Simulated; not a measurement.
Reactions of CH4AlClOSi, SMILES `[Cl][AlH][SiH]1CO1`.

Calculated with an electronic-structure code (gas phase, PBE0-D4/def2-TZVP geometries, no zero-point term in ΔE). CBS: MP2 limit from def2 TZ/QZ plus the TZ coupled-cluster correction, frozen cores. This one scheme is used for every species, atoms too. No spin–orbit coupling; open shells (•) take unrestricted orbitals. Spin–orbit coupling would lower the free atoms: a little for Al, C, Cl, O, Si. Elements past krypton have def2 core potentials. Bonds to Ge, Te are less sure, by a few kJ/mol each and by 10 to 20 or more in all where they break to atoms, as the def2 sets lack core-valence functions. Scalar relativity is left out up to krypton. Each species was taken in one conformer, which may not be the lowest.

(1) Order these by ΔE at CCSD(T)/CBS, lowest first. (Estimate.)
A. `[Cl][AlH][SiH]1CO1` + GeH₄ → `[GeH3][SiH]1CO1` + `[AlH2][Cl]`
B. `[Cl][AlH][SiH]1CO1` + H₂Te → `[TeH][SiH]1CO1` + `[AlH2][Cl]`
C. `[Cl][AlH][SiH]1CO1` + SiH₄ → `[SiH3][SiH]1CO1` + `[AlH2][Cl]`
D. `[Cl][AlH][SiH]1CO1` → Al• + C• + Cl• + 4 H• + O• + Si•

Largest T1 diagnostic: 0.018, for Al•.

Answers

(1) B (-0.64 eV), A (-0.11 eV), C (+0.07 eV), D (+31.38 eV).

Wall times of runs on species here (3 to 10 atoms): PBE0-D4/def2-TZVP vibrational analysis (6 runs), 1.5 s to 2.9 min each; PBE0-D4/def2-TZVP relaxation (8 runs), 1.4 to 59 s each. They ran on 2 to 4 threads of Arm Neoverse V1 or Intel Xeon at 2.6 GHz (where recorded). Some hosts were shared, and the program was a development build.
